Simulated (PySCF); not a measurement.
# `CC[C@]1(C)[SiH2]SCS1`: 4 charge schemes on one density

C5H12S2Si.
SMILES with atom numbers: `[CH3:1][CH2:2][C@:3]1([CH3:4])[SiH2:5][S:6][CH2:7][S:8]1` (hydrogens: H9, H10, H11 on C1; H12, H13 on C2; H14, H15, H16 on C4; H17, H18 on Si5; H19, H20 on C7)

Geometry (GFN2-xTB, Å), atoms numbered from 1 in this order:
```
atom  x, y, z in Å
C1    -2.3756   -0.3395    0.6153
C2    -1.2315    0.6552    0.7603
C3     0.0267    0.2612   -0.0109
C4    -0.1969    0.2805   -1.5153
Si5    0.7891   -1.3882    0.6048
S6     2.8798   -1.0688    0.2702
C7     2.7628    0.6965   -0.2050
S8     1.2980    1.5300    0.4378
H9    -3.2096   -0.0292    1.2402
H10   -2.7274   -0.3904   -0.4117
H11   -2.0642   -1.3347    0.9259
H12   -1.5635    1.6390    0.4164
H13   -0.9725    0.7513    1.8175
H14   -0.5648    1.2554   -1.8336
H15   -0.9249   -0.4772   -1.7975
H16    0.7251    0.0705   -2.0550
H17    0.5644   -1.5523    2.0354
H18    0.3663   -2.5140   -0.2165
H19    2.7853    0.7577   -1.2918
H20    3.6282    1.2075    0.2106
```

Density: PBE0/pcSseg-1 (PySCF); schemes: Mulliken, IAO, Hirshfeld and ESP-fitted. The structure is a single GFN2-xTB conformer in the gas phase; no vibrational or solvent corrections.

Task: Atoms with like bonding are taken together and averaged. At which atom do the 4 schemes differ most?

Result: At C3: from -0.832 (Mulliken) to -0.058 e (Hirshfeld), 0.774 e apart.

Task: For which atoms does the sign change between the 4 schemes (beyond +0.03 e in one, beyond −0.03 e in another)?

Result: C2 and S8.

Task: Do the Mulliken, IAO, Hirshfeld and ESP-fitted schemes agree on where the charge is highest?

Result: All schemes agree: Mulliken Si5 (+0.654); IAO Si5 (+0.661); Hirshfeld Si5 (+0.295); ESP-fitted Si5 (+0.548).

Task: Tabulate the Mulliken, IAO, Hirshfeld and ESP-fitted charges.

Result: In e; atoms taken as equivalent share a row and are averaged (×n: the atom named and its like, n in all):

```json
{"atom": "C1", "environment": "methyl carbon", "Mulliken": "-0.262", "IAO": "-0.414", "Hirshfeld": "-0.112", "ESP-fitted": "-0.376"}
{"atom": "C2", "environment": "chain CH2 carbon", "Mulliken": "-0.165", "IAO": "-0.249", "Hirshfeld": "-0.074", "ESP-fitted": "+0.176"}
{"atom": "C3", "environment": "sp3 carbon bound to sulfur", "Mulliken": "-0.832", "IAO": "-0.276", "Hirshfeld": "-0.058", "ESP-fitted": "-0.154"}
{"atom": "C4", "environment": "methyl carbon", "Mulliken": "-0.121", "IAO": "-0.414", "Hirshfeld": "-0.128", "ESP-fitted": "-0.568"}
{"atom": "Si5", "environment": "SiH2 silicon", "Mulliken": "+0.654", "IAO": "+0.661", "Hirshfeld": "+0.295", "ESP-fitted": "+0.548"}
{"atom": "S6", "environment": "sulfur bonded to C and Si", "Mulliken": "-0.264", "IAO": "-0.193", "Hirshfeld": "-0.113", "ESP-fitted": "-0.312"}
{"atom": "C7", "environment": "sp3 carbon bound to sulfur", "Mulliken": "-0.387", "IAO": "-0.434", "Hirshfeld": "-0.081", "ESP-fitted": "-0.275"}
{"atom": "S8", "environment": "sulfide sulfur", "Mulliken": "+0.083", "IAO": "+0.082", "Hirshfeld": "+0.011", "ESP-fitted": "-0.208"}
{"atom": "H9/H10/H11", "environment": "methyl hydrogen", "Mulliken": "+0.123", "IAO": "+0.141", "Hirshfeld": "+0.043", "ESP-fitted": "+0.102"}
{"atom": "H12", "environment": "methylene hydrogen", "Mulliken": "+0.129", "IAO": "+0.136", "Hirshfeld": "+0.036", "ESP-fitted": "+0.062"}
{"atom": "H13", "environment": "methylene hydrogen", "Mulliken": "+0.136", "IAO": "+0.142", "Hirshfeld": "+0.034", "ESP-fitted": "+0.009"}
{"atom": "H14/H15/H16", "environment": "methyl hydrogen", "Mulliken": "+0.124", "IAO": "+0.142", "Hirshfeld": "+0.040", "ESP-fitted": "+0.181"}
{"atom": "H17", "environment": "Si–H hydrogen", "Mulliken": "-0.045", "IAO": "-0.115", "Hirshfeld": "-0.073", "ESP-fitted": "-0.099"}
{"atom": "H18", "environment": "Si–H hydrogen", "Mulliken": "-0.050", "IAO": "-0.116", "Hirshfeld": "-0.074", "ESP-fitted": "-0.089"}
{"atom": "H19", "environment": "methylene hydrogen", "Mulliken": "+0.188", "IAO": "+0.157", "Hirshfeld": "+0.037", "ESP-fitted": "+0.180"}
{"atom": "H20", "environment": "methylene hydrogen", "Mulliken": "+0.193", "IAO": "+0.184", "Hirshfeld": "+0.052", "ESP-fitted": "+0.255"}
```

Mean size of the charges over all atoms: IAO 0.221 e, Mulliken 0.212 e, ESP-fitted 0.208 e, Hirshfeld 0.071 e. Each set sums to the total charge, 0, to within 0.001 e. The IAO scheme counts the electrons in orthogonalised intrinsic atomic orbitals, a minimal basis polarised so that it spans the occupied orbitals exactly.

Task: Sum the charges by element, for elements with more than one atom.

Result: 
```csv
element,atoms,Mulliken,IAO,Hirshfeld,ESP-fitted
C,5,-1.766,-1.788,-0.453,-1.197
S,2,-0.181,-0.111,-0.102,-0.520
H,12,+1.293,+1.238,+0.260,+1.168
```

Task: How closely do the schemes follow one another over all atoms?

Result: Correlation coefficient and root-mean-square difference: IAO with Hirshfeld 0.95, 0.179 e; Mulliken with IAO 0.86, 0.149 e; IAO with ESP-fitted 0.85, 0.141 e; Hirshfeld with ESP-fitted 0.85, 0.181 e; Mulliken with Hirshfeld 0.79, 0.222 e; Mulliken with ESP-fitted 0.69, 0.217 e.

Task: How many electrons does the Hirshfeld scheme count on C1?

Result: Z − q = 6 − (-0.112) = 6.112.

These values come from a run that also computed NMR shieldings. Time: 86 s of wall time; peak memory 1.1 GiB. Hardware: Arm Neoverse N1, one thread, shared host.
